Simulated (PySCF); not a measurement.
SMILES F[C]F, triplet (an excited state: the ground state is a singlet) at its PBE0/def2-SVP optimised geometry (Å):

```
3

F      0.9788    -0.5662     0.0000
C     -0.3275    -0.5662     0.0000
F     -0.9788     0.5662     0.0000
```

Level of theory: unrestricted PBE0/def2-TZVP in PySCF. Cells within 0.4 Å of a nucleus heavier than hydrogen are left out (blank, or x).

Map of the spin density (e/bohr³), clipped to [-0.05, 0.10] on the plane z = 0.0 Å:

```
|00000000000000000000000000000|
|00000000000000000000000000000|
|00000000000000000000000000000|
|00000000000000000000000000000|
|00000000000000000000000000000|
|00000000000000000000000000000|
|00000000000000000000000000000|
|00000000000000000000000000000|
|00000000000000000000000000000|
|00000000012100000000000000000|
|000000000xx100000000000000000|
|00000000xxxx00000000000000000|
|00000001xxxx00000000000000000|
|000000003xx100000000000000000|
|00000000010001000000100000000|
|000000000000xx1000xx210000000|
|00000000012xxxx00xxxx10000000|
|00000000137xxxx01xxxx00000000|
|000000001499xx2003xx000000000|
|00000000137999300121000000000|
|00000000124675200000000000000|
|00000000112332100000000000000|
|00000000011111000000000000000|
|00000000000000000000000000000|
|00000000000000000000000000000|
|00000000000000000000000000000|
|00000000000000000000000000000|
|00000000000000000000000000000|
|00000000000000000000000000000|
```
Scale: ten equal steps from -0.004 (start of '0') to 0.100 (end of '9'), in the order '0123456789'; x runs from -3.00 to 3.00, y from -3.00 (bottom) to 3.00 (top).
